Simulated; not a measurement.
Consider the ligand exchange at a W–Cl bond: `[CH3][W](=[O])(=[O])[Cl]` + H–F → `[CH3][W](=[O])(=[O])[F]` + HCl.

Isolated molecules relaxed with PBE0-D4/def2-TZVP; ΔE leaves out vibrations. CCSD(T)/CBS adds triple-zeta CCSD(T) − MP2 to the extrapolated MP2 energy (def2 sets, frozen cores). This one scheme is used for every species. Functionals use def2-TZVPP. B3LYP here is the variant with VWN-RPA as its local correlation; programs differ in this. HSE06 is defined as in plane-wave codes. def2 core potentials past Kr. For W outer-core shells are correlated without core-valence functions, which leaves a few kJ/mol of doubt a bond.

```csv
level,ΔE (kcal/mol),difference from CCSD(T)/CBS
LDA (SPW92),-0.7,-2.5
PBE-D4,-0.6,-2.4
revPBE-D4,-0.5,-2.3
BLYP-D4,-2.0,-3.8
r2SCAN-D4,-1.3,-3.1
B97M-V,-2.0,-3.8
PBE0-D4,0.5,-1.3
B3LYP-D4,-1.1,-2.9
r2SCANh-D4,-0.7,-2.5
r2SCAN0-D4,0.0,-1.8
HSE06-D4,0.6,-1.2
BHLYP-D4,-0.4,-2.2
CAM-B3LYP-D4,-2.8,-4.6
ωB97M-V,-1.6,-3.4
B2PLYP,-0.1,-1.9
PBE-QIDH,2.1,0.3
PBE,-1.5,-3.3
revPBE,-1.8,-3.6
BLYP,-3.6,-5.4
r2SCAN,-1.5,-3.3
PBE0,-0.3,-2.1
B3LYP,-2.5,-4.3
r2SCANh,-1.0,-2.8
r2SCAN0,-0.3,-2.1
HSE06,-0.2,-2.0
CAM-B3LYP,-3.7,-5.5
LC-ωPBE,-3.6,-5.4
RPA@PBE/def2-TZVPP,-0.5,-2.3
MP2/def2-SVP,0.6,-1.2
CCSD/def2-SVP,-3.0,-4.8
CCSD(T)/def2-SVP,-2.5,-4.3
MP2/def2-TZVPP,4.9,3.1
SCS-MP2/def2-TZVPP,2.5,0.7
CCSD/def2-TZVPP,-0.1,-1.9
CCSD(T)/def2-TZVPP,0.8,-1.0
HF/def2-QZVPP,-2.6,-4.4
MP2/def2-QZVPP,5.4,3.6
HF/CBS(def2),-2.7,-4.5
MP2/CBS(def2),5.8,4.0
CCSD/CBS(def2),0.8,-1.0
CCSD(T)/CBS,1.8,0
```

Largest T1 diagnostic among the species: 0.023, so the coupled-cluster value is less sure than usual.

From r2SCAN to r2SCAN0 (25 % exact exchange), in def2-TZVPP and without D4, ΔE moves by +1.2 kcal/mol. The D4 term adds +1.4 kcal/mol with B3LYP and +0.8 kcal/mol with PBE0; it sums over pairs of atoms, weighted by their polarisabilities, and B3LYP, whose exchange is more repulsive, gets the larger term.

CCSD(T)/CBS has its own doubt, a few kJ/mol and more with outer-core shells, so smaller differences from it don't rank the levels.

Wall times of runs on species here (2 to 8 atoms): revPBE-D4/def2-TZVPP single point (4 runs), 0.15 to 3.6 s each; PBE0-D4/def2-TZVPP single point (4 runs), 0.15 to 5.5 s each; B3LYP-D4/def2-TZVPP single point (4 runs), 0.25 to 8 s each; B97M-V/def2-TZVPP single point (4 runs), 0.45 to 17 s each; wB97M-V/def2-TZVPP single point (4 runs), 0.55 to 21 s each; CCSD(T)/def2-TZVPP single point (4 runs), 0.25 s to 6.7 min each. They ran on 2 to 4 threads of Arm Neoverse N1 or Intel Xeon Platinum 8488C (where recorded). Some hosts were shared with other jobs. The program was a development build.
